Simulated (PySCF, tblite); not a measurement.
Compound: C₄H₁₇NSi₃.
Structure used (GFN2-xTB), in Å, numbered top down from 1:
```xyz
25
C4H17NSi3 angstrom
C     -3.4448   -0.5472    0.4787
N     -2.3567   -0.1193   -0.3606
C     -2.5679    1.1988   -0.8993
Si    -0.7722   -0.7844   -0.2151
C      0.2961   -0.0789    1.1963
Si     2.0300   -0.8288    1.3633
C      2.9925   -0.6487   -0.2636
Si     3.1321    1.1101   -0.9573
H     -3.2652   -1.5629    0.8199
H     -4.3813   -0.5269   -0.0873
H     -3.5661    0.1003    1.3571
H     -1.7522    1.4555   -1.5701
H     -3.5071    1.2258   -1.4608
H     -2.6234    1.9604   -0.1102
H     -0.1443   -0.5078   -1.5114
H     -0.9943   -2.2184   -0.0047
H     -0.2274   -0.2119    2.1440
H      0.3977    0.9989    1.0590
H      2.7622   -0.1417    2.4417
H      1.9304   -2.2537    1.7201
H      3.9965   -1.0458   -0.1146
H      2.5243   -1.2835   -1.0158
H      4.0178    1.1142   -2.1276
H      1.8191    1.6115   -1.3713
H      3.6932    2.0084    0.0561
```

The calculation used PBE0/pcSseg-1 in PySCF (dipole) on a GFN2-xTB geometry, gas phase.

Take the most abundant isotopes and a rigid rotor. The values belong to one conformer with, in the numbering `[CH3:1][N:2]([CH3:3])[SiH2:4][CH2:5][SiH2:6][CH2:7][SiH3:8]`, C1–N2–Si4–C5 -80°, N2–Si4–C5–Si6 179°, Si4–C5–Si6–C7 56°, C5–Si6–C7–Si8 55°.

Q: Give the principal moments of inertia and the rotational constants in cm⁻¹.

A: Ia = 268.64, Ib = 981.30, Ic = 1146.50 u·Å²; 505379 MHz·u·Å²/I gives 1881, 515.0 and 440.8 MHz, that is A = 0.06275, B = 0.01718, C = 0.01470 cm⁻¹.

Q: What kind of rotor is it?

A: An asymmetric top: κ = (2 × 515.0 − 1881 − 440.8)/(1881 − 440.8) = -0.90.

Q: Is it planar, by Δ = Ic − Ia − Ib?

A: Not planar: Δ = Ic − Ia − Ib = -103.45 u·Å². For a rigid frame Δ = −2 Σ m c², so Σ m c² = 51.72 u·Å² lies off the ab plane: 21.22 from hydrogen and 30.51 from heavier atoms. The atom farthest from that plane is 1.67 Å away.

Q: Give the other two planar moments, Paa and Pbb, and the rms extents of the mass along the axes.

A: Paa = Σ m a² = (Ib + Ic − Ia)/2 = 929.58 and Pbb = Σ m b² = (Ia + Ic − Ib)/2 = 216.92 u·Å². With the mass M = 163.07 u, the rms extents √(P/M) along a, b and c are 2.39, 1.15, 0.56 Å.

Q: Which types of transition are allowed, and where do some lines up to J = 2 fall?

A: The dipole components are |μa| = 0.71 D, |μb| = 0.01 D, |μc| = 0.51 D. The squared components, which scale the intensities, stand as 1.00 : 0.00 : 0.51 (a : b : c). Some lines, for components of 0.1 D or more:

```
type  branch         J(Ka,Kc)   MHz  lower level (cm⁻¹)
   a       R  1(0,1) ← 0(0,0)   956               0.000
   c       Q  2(1,2) ← 2(0,2)  1295               0.096
   c       Q  1(1,1) ← 1(0,1)  1366               0.032
   a       R  2(1,2) ← 1(1,1)  1837               0.077
   a       R  2(0,2) ← 1(0,1)  1909               0.032
   a       R  2(1,1) ← 1(1,0)  1986               0.080
   c       R  1(1,0) ← 0(0,0)  2396               0.000
   c       R  2(1,1) ← 1(0,1)  3426               0.032
   c       Q  2(2,1) ← 2(1,1)  4099               0.146
   c       R  2(2,0) ← 1(1,0)  6087               0.080
   c       R  2(2,1) ← 1(1,1)  6159               0.077
```

Q: Estimate the classical rotational partition function at 10 K, 50 K and 100 K.

A: Point group C1, symmetry number σ = 1; q = (√π/σ)·√((kT/h)³/(ABC)), k/h = 20836.6 MHz/K: 8160 at 10 K, 91200 at 50 K, 258000 at 100 K.

Its lowest GFN2-xTB frequency is 14 cm⁻¹, too small to tell a flat minimum from a shallow saddle. These are rigid-rotor constants of the computed structure; measured ground-state constants (B0) also hold zero-point vibration. A rigid rotor knows nothing of internal rotation, which can split or shift real lines. Quadrupole hyperfine structure (14N) is left out.

Wall-clock times with 25 atoms in the input: PBE0/pcSseg-1 NMR shielding in PySCF, 3.3 min, on one thread of Intel Xeon at 2.5 GHz. Time covers all that its run computed. The hosts were shared, so the times are rough.
